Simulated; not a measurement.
Reactions of CH₄FInTe, SMILES `[CH3][In]([F])[TeH]`.

Isolated molecules relaxed with PBE0-D4/def2-TZVP; ΔE leaves out vibrations. CCSD(T)/CBS is the MP2 limit (def2-TZVPP, def2-QZVPP) plus CCSD(T) − MP2 in def2-TZVPP, frozen cores. This one scheme is used for every species, atoms too. DFT in def2-TZVPP. Open shells (•) are unrestricted, without spin–orbit coupling. Spin–orbit coupling would lower the free atoms: a little for C, F; strongly for In, Te. Elements past krypton have def2 core potentials. Bonds to I, In, Se, Te are less sure, by a few kJ/mol each and by 10 to 20 or more in all where they break to atoms, as the def2 sets lack core-valence functions. Scalar relativity is left out up to krypton. Each species was taken in one conformer, which may not be the lowest. Close contacts that the SMILES don't draw, and that count in the energies: O···In 2.38 Å in `[CH3][In]([F])[O][Si](O)(O)O`.

| reaction | HF/CBS(def2) (kJ/mol) | ωB97X-V (kJ/mol) | CCSD/CBS(def2) (kJ/mol) | LDA (SPW92) (kJ/mol) |
| --- | --- | --- | --- | --- |
| `[CH3][In]([F])[TeH]` + H–F → `[CH3][In]([F])[F]` + H₂Te | 53 | 54 | 72 | 72 |
| `[CH3][In]([F])[TeH]` + HI → `[CH3][In]([F])[I]` + H₂Te | -33 | -23 | -21 | -13 |
| `[CH3][In]([F])[TeH]` + H₂Se → `[CH3][In]([F])[SeH]` + H₂Te | 12 | 12 | 16 | 14 |
| `[CH3][In]([F])[TeH]` + `O[Si](O)(O)O` → `[CH3][In]([F])[O][Si](O)(O)O` + H₂Te | 69 | 45 | 51 | 50 |
| `[CH3][In]([F])[TeH]` + H₂O → `[CH3][In]([OH])[F]` + H₂Te | 104 | 96 | 107 | 104 |
| `[CH3][In]([F])[TeH]` + HCl → `[CH3][In]([F])[Cl]` + H₂Te | -7 | 2 | 12 | 16 |
| `[CH3][In]([F])[TeH]` → C• + F• + 4 H• + In• + Te• | 1737 | 2448 | 2424 | 2803 |
| `[CH3][In]([F])[TeH]` + NH₃ → `[CH3][In]([NH2])[TeH]` + H–F | 76 | 69 | 58 | 58 |

(1) Give the CCSD(T)/CBS values in the same order. (Best estimate.)

Largest T1 diagnostic: 0.016, for `[CH3][In]([OH])[F]`.

## Answers

(1) Computed: 73, -19, 16, 48, 106, 14, 2468, 57 kJ/mol.

Wall-clock times of runs on species here (2 to 14 atoms): PBE0-D4/def2-TZVPP single point (16 runs), 0.15 to 10 s each on 2 to 4 threads, plus one NVIDIA H100 GPU for one of the runs; PBE0-D4/def2-TZVP vibrational analysis (16 runs), 0.8 s to 4.1 min each on 2 to 4 threads, plus one NVIDIA H100 GPU for 2 of the runs. They ran on AMD EPYC 7R13 or Arm Neoverse V1 (where recorded). Some hosts and some GPUs were shared, so the times are rough. The program was a development build.
